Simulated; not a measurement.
Input (RI-MP2/def2-QZVPP): A basis named .json is the Basis Set Exchange file of that set.

Input:
```yaml
crystal:
  periodic: [false, false, false]
  atoms:
    - {symbol: Sn, position_ang: [-0.00000000, -0.00000000, -0.28454779]}
    - {symbol: O, position_ang: [0.00000000, 0.00000000, 1.77842369]}
basis:
  gaussian:
    orbitals: def2-QZVPP.json
    fitting: {mean_field: def2-universal-jkfit, correlation: def2-QZVPP-RIFIT.json}
magnetization: {spin_polarized: true, initial_magnetization: 2}
correlation: {method: mp2, electrons: outside_noble_gas}
```

Output:

```
WARN dft: RAYON_NUM_THREADS=1 ignored (pool sized by the plan → 1); use --threads N
Functional definition: HF
integrals: 0.06 GiB planned
295 factors; integrals over basis functions are off by at most 1.2e0 eV
417 factors; integrals over basis functions are off by at most 7.7e-1 eV
mean field: 0.26 GiB planned
mean field evaluation 1: about -7836.0333 eV, gradient 3.1e1 eV
mean field evaluation 2: about -7834.0744 eV, gradient 4.1e1 eV
mean field evaluation 4: about -7841.4372 eV, gradient 1.8e0 eV
mean field evaluation 8: about -7841.5316 eV, gradient 6.9e-3 eV
mean field evaluation 16: about -7842.5126 eV, gradient 3.5e-1 eV
mean field evaluation 32: about -7836.1542 eV, gradient 2.5e1 eV
mean field evaluation 64: about -7839.8697 eV, gradient 1.6e0 eV
mean field evaluation 96: about -7842.4952 eV, gradient 1.0e0 eV
mean field evaluation 128: about -7841.1156 eV, gradient 4.1e0 eV
mean field -7842.51669110 eV, -288.2071725493 hartree, gradient 1.4e-6 eV, S^2 2.036454; 18 other end points of the search recorded, 0 dependent functions left out
10 core orbitals not correlated
reference -7842.51669110 eV, -288.2071725493 hartree; 6, 4 occupied and 123, 125 virtual orbitals, 417 factors
second order -7.31328723 eV of doubles, -0.00000000 eV of singles
Total energy: -7849.82997834 eV, -288.4759308981 hartree
```
